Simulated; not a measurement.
Geometry (Å), basis def2-TZVP:
```xyz
2

Sn     0.00000     0.00000    -0.53882
S      0.00000     0.00000     1.68382
```

Output of a run of the program:

```
WARN dft: RAYON_NUM_THREADS=1 ignored (pool sized by the plan → 1); use --threads N
Functional definition: SVWN5
integrals: 0.02 GiB planned
649 factors; their error is unknown
mean field: 0.18 GiB planned
mean field evaluation 1: about -16618.4359 eV, gradient 3.6e1 eV
mean field evaluation 2: about -16548.4125 eV, gradient 1.2e2 eV
mean field evaluation 4: about -16621.9758 eV, gradient 1.2e1 eV
mean field evaluation 8: about -16622.4673 eV, gradient 1.4e-1 eV
mean field evaluation 16: about -16622.4612 eV, gradient 5.7e-5 eV
mean field -16622.46116983 eV, -610.8641808823 hartree, gradient 5.4e-5 eV, S^2 0.000000; 0 other end points of the search recorded, 0 dependent functions left out
the calculation of the forces begins
reference -16622.46119857 eV, -610.8641819385 hartree; 19, 19 occupied and 68, 68 virtual orbitals, 649 factors
relax step   1: F+E_penalty+E_count = -16622.46116983 eV  Δ(F+E_penalty+E_count) = +0.000e0 eV  max|allowed force component| = 3.609e-1 eV/Å  Δτ_max = 0.0000 Å  (27 SCF iters, accepted)
these checks for a lower state are left out or cut short: starts, cluster_reference, orbital_swaps, neighbouring_geometries, increment
integrals: 0.02 GiB planned
649 factors; their error is unknown
mean field: 0.18 GiB planned
mean field -16622.46400560 eV, -610.8642850952 hartree, gradient 1.1e-5 eV, S^2 0.000000; 0 other end points of the search recorded, 0 dependent functions left out
the calculation of the forces begins
reference -16622.46403436 eV, -610.8642861520 hartree; 19, 19 occupied and 68, 68 virtual orbitals, 649 factors
relax step   2: F+E_penalty+E_count = -16622.46400560 eV  Δ(F+E_penalty+E_count) = -2.836e-3 eV  max|allowed force component| = 1.059e-1 eV/Å  Δτ_max = 0.0108 Å  (28 SCF iters, accepted)
these checks for a lower state are left out or cut short: starts, cluster_reference, orbital_swaps, neighbouring_geometries, increment
integrals: 0.02 GiB planned
649 factors; their error is unknown
mean field: 0.18 GiB planned
mean field evaluation 32: about -16622.4643 eV, gradient 8.2e-6 eV
mean field -16622.46425561 eV, -610.8642942828 hartree, gradient 8.2e-6 eV, S^2 0.000000; 0 other end points of the search recorded, 0 dependent functions left out
the calculation of the forces begins
reference -16622.46428436 eV, -610.8642953394 hartree; 19, 19 occupied and 68, 68 virtual orbitals, 649 factors
relax step   3: F+E_penalty+E_count = -16622.46425561 eV  Δ(F+E_penalty+E_count) = -2.500e-4 eV  max|allowed force component| = 1.124e-3 eV/Å  Δτ_max = 0.0024 Å  (29 SCF iters, accepted)
integrals: 0.02 GiB planned
649 factors; their error is unknown
mean field: 0.18 GiB planned
mean field -16622.46425561 eV, -610.8642942828 hartree, gradient 7.7e-6 eV, S^2 0.000000; 1 other end points of the search recorded, 0 dependent functions left out
the calculation of the forces begins
reference -16622.46428436 eV, -610.8642953394 hartree; 19, 19 occupied and 68, 68 virtual orbitals, 649 factors
Total energy: -16622.46428436 eV, -610.8642953394 hartree
Atom 0 at    -0.000000     0.000000    -0.530398 Å, force     0.000000     0.000000     0.001124 eV/Å
Atom 1 at     0.000000    -0.000000     1.675394 Å, force    -0.000000    -0.000000    -0.001124 eV/Å
Dipole moment:    -0.000000     0.000000    -0.624412 e Å
```

### Question
Write an input that produces this run.

### Answer
One answer among several that fit: 
Input:
```yaml
crystal:
  periodic: [false, false, false]
  atoms:
    - {symbol: Sn, position_ang: [-0.00000000, -0.00000000, -0.53882161]}
    - {symbol: S, position_ang: [0.00000000, 0.00000000, 1.68381755]}
basis:
  gaussian:
    orbitals: def2-TZVP
hamiltonian:
  xc: {name: SVWN5}
relax: {f_tol: 0.003, max_steps: 100}
```
